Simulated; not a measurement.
Results of a calculation; reference values are marked as such.
Valence configurations of neutral neptunium (all share [Rn]). Code: a radial shooting solver on a logarithmic mesh with Libxc functionals. Model: scalar-relativistic Kohn-Sham, PBE, spin-polarised, spherical densities, finite nucleus; open shells are filled with parallel spins first (spin-orbit coupling, left out, can overturn this in heavy ions); Fermi nuclear charge, rms radius 5.7436 fm. Energies are relative to 5f4 6d1 7s2; eigenvalues in eV for spin up.

valence              E (eV)  moment (Bohr magnetons)    e(5f)   e(6d)   e(7p)   e(7s)
5f4 6d1 7s2           0.000                        5   -5.110  -2.655       -  -4.547
5f4.5 6d1 7s1.5      -0.320                        6   -3.185  -2.064       -  -4.253
5f3 6d1 7s2 7p1       6.221                        5  -10.888  -5.349  -2.312  -6.351
5f5 7s2              -1.485                        5   -2.183       -       -  -3.968
5f3.5 6d1 7s2 7p0.5   2.518                        5   -7.945  -3.992  -1.803  -5.469
5f3 6d2 7s2           3.591                        5   -8.231  -3.583       -  -5.013
5f4 6d1 7s1 7p1       2.278                        7   -6.394  -3.848  -2.047  -5.632
5f3.5 6d1.5 7s2       1.520                        5   -6.652  -3.121       -  -4.793
5f4 6d0.5 7s2 7p0.5   0.789                        5   -6.356  -3.492  -1.734  -5.209
5f4 7s2 7p1           1.756                        5   -7.594       -  -2.185  -5.828

NIST lists [Rn] 5f4 6d1 7s2 as the ground configuration; this level of theory puts 5f5 7s2 lower, by 1.485 eV. The energies are those of spherical high-spin densities, not of single terms.

Time and hardware: 10 timed runs behind this took 0.45 to 0.47 s of wall time each (median 0.46 s), on one thread (processor not recorded).
